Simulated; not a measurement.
All-electron atom: neutral livermorium in [Rn] 5f14 6d10 7s1 7p5 (a chosen configuration; the ground configuration is not known).

Method: scalar-relativistic Kohn-Sham, XLYP, spin-polarised, spherical densities, point nucleus; open shells are filled with parallel spins first (spin-orbit coupling, left out, can overturn this in heavy ions); computed with a radial shooting solver on a logarithmic mesh with Libxc functionals.

Energy parts (Ry):
part                        energy
total                 -103821.2076
kinetic                146811.7858
electron-nucleus      -285381.0292
Hartree                 36225.8309
exchange-correlation    -1477.7952

Orbitals (lengths in bohr, moments of r in powers of bohr; r(max) is where P^2 peaks):
orbital  occ.  eigenvalue (Ry)      <r^4>      <r^2>    r(max)       <r>
1s up       1        -15778.37  4.719e-08  0.0001203  0.004630  0.008997
1s down     1        -15778.37  4.719e-08  0.0001203  0.004630  0.008997
2s up       1        -3276.437  5.589e-06   0.001745   0.03145   0.03798
2s down     1        -3276.435  5.589e-06   0.001745   0.03145   0.03798
2p up       3        -2359.855  7.703e-06   0.001944   0.03033   0.03967
2p down     3        -2359.854  7.703e-06   0.001944   0.03033   0.03967
3s up       1        -885.5405  0.0002029    0.01152   0.09218   0.09999
3s down     1        -885.5387  0.0002029    0.01152   0.09218   0.09999
3p up       3        -643.0642  0.0003328    0.01456    0.1030    0.1118
3p down     3        -643.0624  0.0003328    0.01456    0.1030    0.1118
3d up       5        -513.3665  0.0002728    0.01255   0.08574    0.1037
3d down     5        -513.3648  0.0002728    0.01255   0.08574    0.1037
4s up       1        -258.2761   0.003782    0.05151    0.2051    0.2135
4s down     1        -258.2738   0.003782    0.05151    0.2051    0.2135
4p up       3        -180.2907   0.006671    0.06802    0.2348    0.2447
4p down     3        -180.2881   0.006671    0.06802    0.2348    0.2447
4d up       5        -131.0438   0.008149    0.07356    0.2379    0.2531
4d down     5        -131.0410   0.008149    0.07356    0.2379    0.2531
4f up       7        -86.72688   0.007234    0.06587    0.1998    0.2393
4f down     7        -86.72423   0.007234    0.06587    0.1998    0.2393
5s up       1        -70.14719    0.05316     0.1961    0.4072    0.4187
5s down     1        -70.14336    0.05316     0.1961    0.4072    0.4187
5p up       3        -44.03763     0.1039     0.2725    0.4751    0.4929
5p down     3        -44.03354     0.1039     0.2724    0.4751    0.4929
5d up       5        -25.83946     0.1737     0.3461    0.5213    0.5531
5d down     5        -25.83412     0.1737     0.3460    0.5213    0.5531
6s up       1        -14.44954     0.8327     0.7753    0.7939    0.8348
6s down     1        -14.44062     0.8317     0.7750    0.7940    0.8347
5f up       7         -9.37745     0.3609     0.4735    0.5661    0.6403
5f down     7         -9.37081     0.3604     0.4733    0.5660    0.6402
6p up       3         -7.07840      2.156      1.231    0.9738     1.050
6p down     3         -7.06441      2.139      1.227    0.9735     1.049
6d up       5         -2.07879      7.809      2.230     1.215     1.401
6d down     5         -2.04144      7.645      2.207     1.211     1.394
7s up       1         -1.74644      24.75      4.107     1.715     1.916
7s down     0         -1.67822      24.95      4.110     1.709     1.916
7p up       3         -0.45080      156.4      9.771     2.437     2.924
7p down     2         -0.39633      180.9      10.38     2.463     3.005

The highest occupied level is 7p down at -5.392 eV. The configuration is held as typed, so some empty levels lie below it. Summed over all electrons, <r^2> = 99.83 bohr^2, which gives a Langevin (diamagnetic) susceptibility term of -79.1 x 10^-6 cm^3/mol. The density falls to 0.001 e/bohr^3 at r = 4.96 bohr.

Cost: the run behind this took 0.46 s on one thread (processor not recorded).
